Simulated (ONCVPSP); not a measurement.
**Pseudopotential generation for Sr (Z = 38): ONCV, LDA (Perdew-Wang 92), scalar-relativistic.**

ONCVPSP 4.0.1 input, shortened (lines: element, Z, core and valence counts, functional; n l f; lmax; l rc ep ncon nbas qcut; lloc lpopt rc5 dvloc0; l nproj debl; icmod fcfact rcfact), LDA (Perdew-Wang 92), scalar-relativistic:

```
  Sr 38.00    7    2  -001012      upf
    1    0    2.00
    2    0    2.00
    2    1    6.00
    3    0    2.00
    3    1    6.00
    3    2   10.00
    4    0    2.00
    4    1    6.00
    5    0    2.00
    2
    0    3.65    0.00    3    8    1.70
    1    2.35    0.00    5    9    5.00
    2    3.10    0.02    5    8    2.90
    4    3    2.05    0.00
    0    2    1.70
    1    2    2.60
    2    2    3.60
    1    0.60    0.00
```

In the d channel the program set the typed energies aside and used -0.052, 3.548 Ha.

All-electron outer shells of the reference configuration (LDA (PZ), scalar-relativistic, ld1.x):

```tsv
shell	level (eV)	outermost node (bohr)	outermost maximum (bohr)
4p	-22.85	0.61	1.32
5s	-3.64	1.65	3.62
```

Task: Estimate the cutoffs (Ha) at which the residual kinetic energy of the hardest occupied pseudo-wave falls to 1 and 0.1 mHa per electron.

Result: 7.8 Ha and 9.3 Ha. The cutoffs count occupied waves only; projector 2 of the d channel, the hardest unoccupied one, needs 33 Ha at the loose tolerance.

Task: What does a ghost test show?

Result: Ghosts flagged at negative energy: d at -514.9 eV; GHOST(+) flagged for s at 26.4 eV, d at 97.8 eV, d at 237.6 eV, d at 449.5 eV. A true bound ghost makes a file unfit for plane-wave use.

Task: Which valence shell sets the plane-wave cutoff?

Result: 4p: 8 Ha for 1 mHa per electron, against 1 Ha for 5s.

Task: Tests: 4p6 5s1; 4p6 5s0; 4p6 5s1.5; 4p6 4d0.5 5s1.5. Which has the largest error in its energy relative to the reference configuration, and how large is it?

Result: 4p6 5s0, with -25 meV (all-electron minus pseudo) on +17.24 eV.

Run time: the ONCVPSP run behind this took 5.1 s of wall time on one thread (processor not recorded).
